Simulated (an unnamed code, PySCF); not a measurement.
System: AlF2, charge 1, multiplicity 1. 
Structure (B3LYP-D3(BJ)/def2-TZVP (unnamed code) minimum search):
```xyz
3

Al     0.0000     0.0000     0.0000
F      0.0000     0.0000    -1.5918
F      0.0000     0.0000     1.5918
```
Charge +1, spin multiplicity 1.

Quantity: vertical triplet-singlet gap (E(triplet) - E(singlet); each state is the SCF solution reached for its spin), in kcal/mol. Cores are frozen in MP2, double hybrids, RPA and coupled cluster. Open shells: UHF or UKS. Spin-orbit coupling is left out. No relativistic terms. Basis-set limits of correlation are two-point, X^-3; Hartree-Fock from the larger set. The bracket is a focal-point correction in the basis named.

```json
[
 {"level": "HF/aug-cc-pV(T+d)Z", "program": "unnamed code", "vertical triplet-singlet gap (kcal/mol)": "149.0"},
 {"level": "SVWN5/def2-TZVPD", "program": "unnamed code", "vertical triplet-singlet gap (kcal/mol)": "148.2"},
 {"level": "PBE/def2-TZVPD", "program": "unnamed code", "vertical triplet-singlet gap (kcal/mol)": "144.5"},
 {"level": "r2SCAN/def2-TZVPD", "program": "unnamed code", "vertical triplet-singlet gap (kcal/mol)": "150.9"},
 {"level": "B3LYP/def2-TZVPD", "program": "unnamed code", "vertical triplet-singlet gap (kcal/mol)": "155.5"},
 {"level": "BHLYP/def2-TZVPD", "program": "unnamed code", "vertical triplet-singlet gap (kcal/mol)": "170.0"},
 {"level": "M06-2X/def2-TZVPD", "program": "PySCF", "vertical triplet-singlet gap (kcal/mol)": "168.0"},
 {"level": "CAM-B3LYP/def2-TZVPD", "program": "unnamed code", "vertical triplet-singlet gap (kcal/mol)": "165.7"},
 {"level": "wB97M-V/def2-TZVPD", "program": "unnamed code", "vertical triplet-singlet gap (kcal/mol)": "172.6"},
 {"level": "wB97X-V/def2-TZVPD", "program": "unnamed code", "vertical triplet-singlet gap (kcal/mol)": "175.0"},
 {"level": "B2PLYP/def2-TZVPD", "program": "unnamed code", "vertical triplet-singlet gap (kcal/mol)": "180.5"},
 {"level": "MP2/aug-cc-pV(D+d)Z", "program": "unnamed code", "vertical triplet-singlet gap (kcal/mol)": "190.2"},
 {"level": "RI-MP2/aug-cc-pV(T+d)Z", "program": "unnamed code", "vertical triplet-singlet gap (kcal/mol)": "192.8"},
 {"level": "SCS-MP2/aug-cc-pV(D+d)Z", "program": "unnamed code", "vertical triplet-singlet gap (kcal/mol)": "188.0"},
 {"level": "SCS-MP2/aug-cc-pV(T+d)Z", "program": "unnamed code", "vertical triplet-singlet gap (kcal/mol)": "190.8"},
 {"level": "CCSD/aug-cc-pV(D+d)Z", "program": "unnamed code", "vertical triplet-singlet gap (kcal/mol)": "181.1"},
 {"level": "CCSD/aug-cc-pV(T+d)Z", "program": "unnamed code", "vertical triplet-singlet gap (kcal/mol)": "182.5"},
 {"level": "CCSD(T)/aug-cc-pV(D+d)Z", "program": "unnamed code", "vertical triplet-singlet gap (kcal/mol)": "182.0"},
 {"level": "CCSD(T)/aug-cc-pV(T+d)Z", "program": "unnamed code", "vertical triplet-singlet gap (kcal/mol)": "184.3"},
 {"level": "RI-MP2/CBS(aug-cc-pV(T+d)Z,aug-cc-pV(Q+d)Z)+[CCSD(T)-MP2]/aug-cc-pV(D+d)Z", "program": "unnamed code", "vertical triplet-singlet gap (kcal/mol)": "187.1"},
 {"level": "RI-MP2/CBS(aug-cc-pV(T+d)Z,aug-cc-pV(Q+d)Z)+[CCSD(T)-MP2]/aug-cc-pV(T+d)Z", "program": "unnamed code", "vertical triplet-singlet gap (kcal/mol)": "186.8"}
]
```
